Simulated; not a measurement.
Reaction R1 + R2 → P1, each structure at its B3LYP-D3(BJ)/def2-TZVP stationary point, reached from a drawn start (curvature not checked).
R1: H2O (SMILES O), charge 0, multiplicity 1.
P1, H8O2Sn2 (SMILES [OH][SnH3].[OH][SnH3]) (charge 0, multiplicity 1):
```xyz
12

Sn    -1.747    -0.477     0.957
H     -2.840    -1.638     1.609
H     -1.857    -0.428    -0.740
H     -1.917     1.020     1.751
O      0.056    -1.257     1.383
H      0.040    -1.881     2.115
Sn     1.511     0.853    -1.651
H      1.210     2.370    -2.371
H      0.704    -0.419    -2.465
H      3.182     0.524    -1.476
O      0.718     1.044     0.159
H      0.941     0.290     0.730
```
R2: H6OSn2 (SMILES [SnH3][O][SnH3]), charge 0, multiplicity 1.

P less R. No zero-point or thermal terms; no spin–orbit coupling. One arrangement of each flexible species, with no search for the lowest. No counterpoise correction.

Frozen-core correlation throughout. In cc and def2 sets filled d and f shells under p-block atoms count as core.

Codes used: unnamed code (Gaussian orbitals). All values are computed, each at the level named. Elements past Kr take the def2 small-core potentials, without spin–orbit coupling.

Total energies in hartree:

```
structure  PBE/def2-TZVPPD  r2SCAN/def2-TZVPPD  CCSD(T)/def2-TZVPPD
---------  ---------------  ------------------  -------------------
R1              -76.383563          -76.425530           -76.340648
P1             -583.732046         -584.000444          -581.957975
R2             -507.340913         -507.566018          -505.609098
```

### Question
Work out the reaction energy at each level in kcal/mol (1 hartree = 627.50947 kcal/mol), and say how far PBE/def2-TZVPPD lies from CCSD(T)/def2-TZVPPD.

### Answer
- PBE/def2-TZVPPD: (-583.732046) − (-76.383563) − (-507.340913) = -0.007570 hartree = -4.75 kcal/mol
- r2SCAN/def2-TZVPPD: (-584.000444) − (-76.425530) − (-507.566018) = -0.008896 hartree = -5.58 kcal/mol
- CCSD(T)/def2-TZVPPD: (-581.957975) − (-76.340648) − (-505.609098) = -0.008229 hartree = -5.16 kcal/mol
PBE/def2-TZVPPD less CCSD(T)/def2-TZVPPD: 0.41 kcal/mol. CCSD(T)/def2-TZVPPD is the level counted from, the highest shown, and no exact or measured value.

The program is a first-principles code.
